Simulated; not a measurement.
Si(NMe2)2H2 (C4H14N2Si). Total charge 0; singlet. Geometry PBE-D4/def2-SVP.

Cartesian coordinates in Å:
```
C -0.123 -2.395 0.438
C -1.468 -1.426 -1.342
C 1.798 1.299 1.028
C 0.474 2.267 -0.769
N -0.908 -1.264 -0.016
N 0.494 1.421 0.408
Si -0.809 0.303 0.766
H -0.727 -3.333 0.433
H 0.229 -2.232 1.477
H 0.778 -2.587 -0.197
H -2.100 -0.554 -1.607
H -0.689 -1.530 -2.139
H -2.112 -2.335 -1.400
H 2.560 0.822 0.361
H 1.734 0.687 1.951
H 2.202 2.298 1.316
H -0.559 2.365 -1.161
H 0.840 3.295 -0.532
H 1.115 1.880 -1.601
H -0.667 0.001 2.232
H -2.064 1.020 0.353
```

LC-ωPBE has ω = 0.4 bohr⁻¹. Another isomer (singlet) lies 1.49 eV lower at PBE0-D4/def2-TZVP; other spin states weren't run for this one.

Q: Estimate the orbital energies around the gap (eV) with HF/STO-3G, r2SCAN-D4/def2-TZVP, PBE0-D4/def2-SVP, LC-ωPBE/def2-TZVP, ωB97M-V/def2-TZVP.

A: 
```csv
orbital,HF/STO-3G,r2SCAN-D4/def2-TZVP,PBE0-D4/def2-SVP,LC-ωPBE/def2-TZVP,ωB97M-V/def2-TZVP
HOMO−5,-12.43,-9.11,-10.20,-13.08,-12.59
HOMO−4,-11.42,-8.62,-9.71,-12.52,-12.06
HOMO−3,-11.31,-8.43,-9.44,-12.31,-11.83
HOMO−2,-11.09,-8.17,-9.13,-12.01,-11.47
HOMO−1,-7.47,-5.59,-6.55,-9.41,-9.04
HOMO,-6.82,-4.93,-5.86,-8.62,-8.26
LUMO,12.24,0.32,1.11,2.73,2.12
LUMO+1,13.60,1.25,2.30,3.63,3.01
LUMO+2,14.50,1.41,2.32,3.76,3.21
LUMO+3,14.61,1.43,2.42,3.90,3.25
LUMO+4,17.03,1.92,2.78,4.32,3.70
LUMO+5,17.09,2.03,3.00,4.36,3.72
```

Run times: 5 timed runs behind this (inputs of 21 atoms) took 0.3 to 22 s of wall time each (median 8 s), on 4 threads of Arm Neoverse V1. Among them: PBE0-D4/def2-SVP single point, 3.5 s; LC-wPBE/def2-TZVP single point, 8 s; r2SCAN-D4/def2-TZVP single point, 9.5 s; wB97M-V/def2-TZVP single point, 22 s. Each time covers all that its run computed. The hosts were shared, so the times are rough. The program was a development build.
